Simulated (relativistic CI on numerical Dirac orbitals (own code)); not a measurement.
**What each ingredient does to the levels of Fm61+**

Base calculation: Dirac-Coulomb-Breit CI, KLI orbitals optimised for each configuration, model QED, unscaled Slater integrals.

Configuration list (outside the closed core [Ar] 3d10): 4s²4p⁶4d³, 4s²4p⁶4d²4f, 4s²4p⁵4d⁴, 4s²4p⁵4d³4f, 4s4p⁶4d⁴, 4s4p⁶4d³4f, 4s²4p⁶4d4f5s, 4s²4p⁶4d²5s, 4s²4p⁶4d²5p, 4s²4p⁵4d³5s, 4p⁶4d⁴4f, 4s²4p⁶4d²5f, 4s4p⁶4d²4f5s, 4s²4p⁶4d5s5p, 4s²4p⁶4d²6s, 4s²4p⁶4d²6p, 4s²4p⁶4d²6f, 4s²4p⁶4d²7p, 4s²4p⁶4d4f², 4s²4p⁶4f³, 4s²4p⁵4d4f³, 4s4p⁶4d4f³, 4s²4p⁶4f²5s, 4p⁶4d⁵, 4p⁵4d⁶, 4p⁵4d⁵4f, 4s²4p⁶4d5s², 4s²4p⁶4f5s², 4s²4p⁵4d4f5s², 4s4p⁶4d4f5s². Double excitations out of closed p, d and f shells are left out; levels of such configurations are missing from the list, as are those of other unlisted configurations, and high levels can miss mixing partners. These lack a partner that the ground configuration has and come out too high: 4s²4p⁶4d²5p, 4s²4p⁵4d³5s, 4s²4p⁶4d²5f, 4s²4p⁶4d²6s, 4s²4p⁶4d²6p.

Variants: (1) valence Slater integrals scaled by 0.9; (2) QED terms removed; (3) only the first 3 configurations. Shifts of the energy above 4s²4p⁶4d³ ²D3/2, in eV, for the lowest level and the first level of each name with at least 55 % of one term (blank where a level changes its place among those of its configuration and J or its character, or is not in the variant):

```
             Level     Base    Δ(1)    Δ(2)    Δ(3)
   4s²4p⁶4d³ ²D3/2    0.000   0.000   0.000   0.000
   4s²4p⁶4d³ ⁴F5/2   84.590  +0.584  -0.185  +0.031
   4s²4p⁶4d³ ⁴P1/2   91.535  -0.109  -0.184  +0.201
   4s²4p⁶4d³ ⁴F7/2  174.667  +0.594  -0.370  +0.055
   4s²4p⁶4d³ ²P1/2  182.810  -0.174  -0.369  +0.127
  4s²4p⁶4d³ ²H11/2  183.850  -0.337  -0.370  +0.265
   4s²4p⁶4d³ ²F7/2  189.120  -0.835  -0.369  +0.418
4s²4p⁶4d²4f ⁴I°9/2  392.421  +0.707  +0.089  -4.682
 4s²4p⁵4d⁴ ²K°15/2  443.897  +0.648  +0.683  -4.492
```

At this charge energies of transitions that change n are usually good to better than 1 %, and those within a shell (Δn = 0) to a few per cent.

Ionisation energy from the two ground configurations alone: base 4069.56 eV. The NIST ASD value (theoretical) is 4070 eV.

LS names give the leading component of a level, which can be under half, so a name can repeat, a term be missing and a line seem to break the LS rules.

Run times: 4 timed runs behind this took 0.35 to 15 s of wall time each, on one thread of Arm Neoverse V1. The hosts were shared, so the times are rough.
